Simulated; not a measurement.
Reactions of CH9FSi3 (`C[Si](F)([SiH3])[SiH3]`).

Calculated with an electronic-structure code (gas phase, PBE0-D4/def2-TZVP geometries, no zero-point term in ΔE). CCSD(T)/CBS is the MP2 limit (def2-TZVPP, def2-QZVPP) plus CCSD(T) − MP2 in def2-TZVPP, frozen cores. This one scheme is used for every species. Functionals use def2-TZVPP. B3LYP here is the variant with VWN-RPA as its local correlation; programs differ in this. Elements past krypton have def2 core potentials. For Ge, Y outer-core shells are correlated without core-valence functions, which leaves a few kJ/mol of doubt a bond. Scalar relativity is left out up to krypton. One conformer a species, not always the lowest.

| reaction | ωB97X-V (kcal/mol) | B3LYP-D4 (kcal/mol) | ωB97M-V (kcal/mol) |
| --- | --- | --- | --- |
| `C[Si](F)([SiH3])[SiH3]` + `CC(C)S` → `CC(C)S[SiH3]` + `C[SiH](F)[SiH3]` | -13.1 | -13.0 | -14.2 |
| `C[Si](F)([SiH3])[SiH3]` + `BOCN` → `NCO[SiH3]` + `B[Si](C)(F)[SiH3]` | 20.3 | 20.9 | 20.3 |
| `C[Si](F)([SiH3])[SiH3]` + `C1NCS1` → `[SiH3]N1CSC1` + `C[SiH](F)[SiH3]` | -10.8 | -11.4 | -11.9 |
| `C[Si](F)([SiH3])[SiH3]` + H₂ → `C[SiH](F)[SiH3]` + SiH₄ | -6.0 | -5.1 | -6.6 |
| `C[Si](F)([SiH3])[SiH3]` + `[OH][AlH2]` → `[OH][AlH][SiH3]` + `C[SiH](F)[SiH3]` | -1.9 | -1.3 | -1.5 |
| `C[Si](F)([SiH3])[SiH3]` + `CB([SiH3])S` → `CB([SiH3])[SiH3]` + `C[Si](F)([SiH3])S` | 9.5 | 10.1 | 8.9 |
| `C[Si](F)([SiH3])[SiH3]` → `C[SiH](F)[SiH3]` + `[SiH2]` | 58.4 | 55.5 | 53.9 |
| `C[Si](F)([SiH3])[SiH3]` + `[CH2]1[SiH2][GeH2]1` → `[SiH3][SiH]1[CH2][GeH2]1` + `C[SiH](F)[SiH3]` | -3.5 | -3.4 | -3.6 |
| `C[Si](F)([SiH3])[SiH3]` + `FB(F)S` → `CSB(F)F` + `F[SiH]([SiH3])[SiH3]` | 13.1 | 13.3 | 13.9 |
| `C[Si](F)([SiH3])[SiH3]` + `C[N](C)[Y]([OH])[OH]` → `C[N](C)[Y]([OH])[O][SiH3]` + `C[SiH](F)[SiH3]` | -27.1 | -27.0 | -28.0 |

Give the CCSD(T)/CBS values in the same order. (Estimate.)

Computed: -14.0, 19.9, -11.3, -5.5, -2.1, 9.6, 55.7, -4.2, 13.5, -28.0 kcal/mol.

Largest T1 diagnostic: 0.014, for `[SiH2]`.

Wall-clock times of runs on species here (2 to 17 atoms): PBE0-D4/def2-TZVPP single point (24 runs), 0.05 to 4.5 s each on 2 to 4 threads, plus one NVIDIA H100 GPU for 5 of the runs; PBE0-D4/def2-TZVP vibrational analysis (17 runs), 0.15 s to 3 min each on 2 to 4 threads, plus one NVIDIA H100 GPU for 3 of the runs. They ran on various AMD EPYC, Arm Neoverse and Intel Xeon processors (where recorded). Some hosts and some GPUs were shared, so the times are rough. The program was a development build.
